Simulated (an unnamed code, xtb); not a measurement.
One start relaxed at several levels (xtb for GFN2-xTB, else the unnamed code in def2-TZVP; the unnamed code runs restricted): Cl2H2OSi2, drawn as Cl[Si]1(Cl)O[SiH2]1.

```xyz
7

Cl     1.4031     1.0348    -2.1194
Cl    -1.9268     1.7309    -0.9071
O      0.4457     0.6839     0.8317
Si     0.0579    -0.9886     0.7266
Si    -0.1533     0.6253    -0.7802
H     -1.1139    -1.2922     1.5615
H      1.2873    -1.7942     0.6870
```
Charge 0, spin multiplicity 1.

Bonds are judged by distance (1.2 times the sum of covalent radii, 1.32 for bridging hydrogen, 1.5 where pieces are held stiffly; atoms across a flat four-ring of two O, N, S or halogen bridges, and doubly bridged s-block atoms, are not joined).

```csv
level,first stationary point,lowering from it (kcal/mol),final structure,point group,Cl–Si bonds (Å),O–Si bonds (Å),Si–Si bonds (Å),lowest mode (cm⁻¹),"rough cost (core-s, shared machine)"
GFN2-xTB,minimum,0.0,same bonds,Cs,2.007,1.655 to 1.758,2.248,92,-
PBE,minimum,0.0,same bonds,Cs,2.050,1.686 to 1.735,2.201,117,100
PBE0,minimum,0.0,same bonds,Cs,…,…,…,…,300
```

### Question
Estimate the withheld PBE0 entries.

### Answer

- PBE0, Cl–Si bonds (Å): 2.032
- PBE0, O–Si bonds (Å): 1.664 to 1.711
- PBE0, Si–Si bonds (Å): 2.183
- PBE0, lowest mode (cm⁻¹): 123

GFN2-xTB: Another start of this set ends 23.3 kcal/mol lower at this level (O=[Si](Cl)[SiH2]Cl; Cs).
PBE: Another start of this set ends 1.42 kcal/mol lower at this level (Cl[Si@@H]1O[Si@@H]1Cl; Cs).
PBE0: Another start of this set ends 1.30 kcal/mol lower at this level (Cl[Si@@H]1O[Si@@H]1Cl; Cs).
